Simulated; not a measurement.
Calculated with a radial shooting solver on a logarithmic mesh with Libxc functionals: scalar-relativistic Kohn-Sham, PBEsol, spin-polarised, spherical densities, finite nucleus; open shells are filled with parallel spins first (spin-orbit coupling, left out, can overturn this in heavy ions); Fermi nuclear charge, rms radius of each element as measured or else 0.836 A^(1/3) + 0.57 fm. Each species is in its NIST ground configuration. Rank Hg2+, Re2+, Tl2+, Bi2+, Ir2+, Os2+, Hf2+, Rn2+, Po2+, W2+, At2+, Ta2+, Pb2+, Pt2+, Au2+ by mean radius of the outermost orbital (bohr), largest first.

Answer. Bi2+ 2.60, Po2+ 2.46, At2+ 2.34, Tl2+ 2.26, Rn2+ 2.25, Pb2+ 2.17, Hf2+ 2.10, Ta2+ 1.97, W2+ 1.86, Re2+ 1.77, Os2+ 1.71, Ir2+ 1.63, Pt2+ 1.56, Au2+ 1.50, Hg2+ 1.44.

Cost: 30 timed runs behind this took 0.2 to 0.27 s of wall time each (median 0.22 s), on one thread (processor not recorded).
